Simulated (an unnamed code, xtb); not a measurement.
# Ligand exchange: GeH3F + C2H3Cl → GeH4 + C2H2ClF

Species: GeH3F (fluorogermane) `[F][GeH3]`, singlet; C2H3Cl `C=CCl`, singlet; GeH4 (germane) `[GeH4]`, singlet; C2H2ClF (fluorochloroethylene) `C=C(F)Cl`, singlet. The partners trade F for H: Ge–F and C–H bonds give way to Ge–H and C–F.

Shapes, held fixed at every level: PBE0-D4/def2-TZVP. Programs: unnamed code, xtb 6.7.1, xtb 6.7.1 later snapshot. The zero-point and thermal change to 298 K, harmonic and unscaled (PBE0-D4/def2-TZVP), is -8.1 kJ/mol.

```json
{"level": "GFN0-xTB", "kind": "semi-empirical", "ΔH(298 K) (kJ/mol)": "-15.9", "less CCSD(T)/def2-TZVPP": "-136.3"}
{"level": "HF/def2-SVP", "kind": "Hartree–Fock", "ΔH(298 K) (kJ/mol)": "+120.9", "less CCSD(T)/def2-TZVPP": "+0.5"}
{"level": "HF/def2-TZVPP", "kind": "Hartree–Fock", "ΔH(298 K) (kJ/mol)": "+133.4", "less CCSD(T)/def2-TZVPP": "+13.0"}
{"level": "SPW92/def2-TZVPP", "kind": "LDA", "ΔH(298 K) (kJ/mol)": "+84.7", "less CCSD(T)/def2-TZVPP": "-35.7"}
{"level": "r2SCAN-D4/def2-TZVPP", "kind": "meta-GGA", "ΔH(298 K) (kJ/mol)": "+109.0", "less CCSD(T)/def2-TZVPP": "-11.4"}
{"level": "PBE0-D4/def2-TZVPP", "kind": "global hybrid", "ΔH(298 K) (kJ/mol)": "+107.8", "less CCSD(T)/def2-TZVPP": "-12.6"}
{"level": "MP2/def2-TZVPP", "kind": "perturbation theory", "ΔH(298 K) (kJ/mol)": "+128.0", "less CCSD(T)/def2-TZVPP": "+7.6"}
{"level": "CCSD/def2-SVP", "kind": "coupled cluster or CI", "ΔH(298 K) (kJ/mol)": "+109.7", "less CCSD(T)/def2-TZVPP": "-10.7"}
{"level": "CCSD(T)/def2-TZVPP", "kind": "coupled cluster or CI", "ΔH(298 K) (kJ/mol)": "+120.4", "less CCSD(T)/def2-TZVPP": "0.0"}
```

The highest level, CCSD(T)/def2-TZVPP, gives ΔH(298 K) = +120.4 kJ/mol; the levels span -15.9 to +133.4. They disagree on the sign: 8 of 9 are positive. GFN0-xTB strays far from the other rows. The column of differences is taken from that level and isn't an error. No measured value is set beside it here. Relativity is left out for Ge. Outer-core shells of Ge are correlated, in sets that cover them unevenly.

Time and hardware: 40 timed runs behind this, on 1 to 4 threads of various AMD EPYC, Arm Neoverse and Intel Xeon processors (where recorded). For example: PBE0-D4/def2-TZVP vibrational analysis in the unnamed code (4 runs, 5 to 6 atoms), 15 to 73 s each on 2 to 4 threads. Each time covers all that its run computed. Some hosts were shared, so the times are rough. The unnamed code was a development build.
